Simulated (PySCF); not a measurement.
Someone meant to run M062X/6-31G, TDA (PySCF) on HFGeS (SMILES [F][Ge][SH]), singlet, geometry from GFN2-xTB.

Here is a job for PySCF.
```python
from pyscf import gto, scf, dft, tdscf

mol = gto.Mole()
mol.atom = '''
    Ge    0.45397530   -0.05997686    0.50294425
    F     0.81670055    1.51766545   -0.30402619
    S    -1.27401714   -0.62291104   -0.82305909
    H    -1.49324048   -1.77315291   -0.18903476
'''
mol.basis = '6-31g'
mol.verbose = 4
mol.build()

mf = dft.RKS(mol)
mf.xc = 'm062x'
mf.kernel()
td = mf.TDA()
td.nstates = 5
td.max_cycle = 1
td.kernel()
td.analyze()
```

What the program printed (banner, timings and long lists left out):

```
TD-SCF states [0, 1, 2, 3, 4] not converged.
Excitation energies (eV)
[3.98887517 5.25864682 6.8376198  6.9869511  8.57201787]

** Singlet excitation energies and oscillator strengths **
Excited State   1:      3.98888 eV    310.82 nm  f=0.0830
      29 -> 30        0.70710
Excited State   2:      5.25865 eV    235.77 nm  f=0.0203
      28 -> 30        0.62266
      29 -> 31        0.30719
      29 -> 32        0.13389
Excited State   3:      6.83762 eV    181.33 nm  f=0.0136
      28 -> 31        0.70710
Excited State   4:      6.98695 eV    177.45 nm  f=0.2587
      28 -> 30        0.12683
      29 -> 31       -0.47755
      29 -> 32        0.50582
Excited State   5:      8.57202 eV    144.64 nm  f=2.0809
      28 -> 30       -0.31017
      29 -> 31        0.42140
      29 -> 32        0.47562

** Transition electric dipole moments (AU) **
state          X           Y           Z        Dip. S.      Osc.
  1        -0.5800      0.4273      0.5746      0.8491      0.0830
  2         0.2720     -0.0179      0.2880      0.1572      0.0203
  3        -0.1793      0.1315      0.1775      0.0810      0.0136
  4         0.4858      1.0843     -0.3157      1.5113      0.2587
  5        -2.4231     -0.8280     -1.8307      9.9086      2.0809

** Transition velocity dipole moments (imaginary part, AU) **
state          X           Y           Z        Dip. S.      Osc.
  1        -0.0830      0.0612      0.0823      0.0174      0.0791
  2        -0.0650     -0.0436     -0.0332      0.0072      0.0249
  3        -0.0615      0.0452      0.0609      0.0095      0.0253
  4         0.0057      0.2203     -0.1580      0.0735      0.1908
  5        -0.4649     -0.1279     -0.3743      0.3726      0.7885

** Transition magnetic dipole moments (imaginary part, AU) **
state          X           Y           Z
  1         0.5796      1.2786     -0.3657
  2        -0.2518      0.1856      0.2494
  3        -0.0949      0.1020     -0.1709
  4         0.6903     -0.5084     -0.6839
  5        -0.4001      0.2947      0.3962
```

Find the mistake and give the fix.

td.max_cycle is too small. The run doesn't converge: `TD-SCF states [0, 1, 2, 3, 4] not converged.`. Mend: leave the default.
```diff
 td.nstates = 5
-td.max_cycle = 1
 td.kernel()
```
The mended run converges to excitation energies of 3.835, 5.017, 6.688, 6.688 and 6.960 eV. The ground-state SCF energy, -2575.22111 Eh, is the same in both runs.
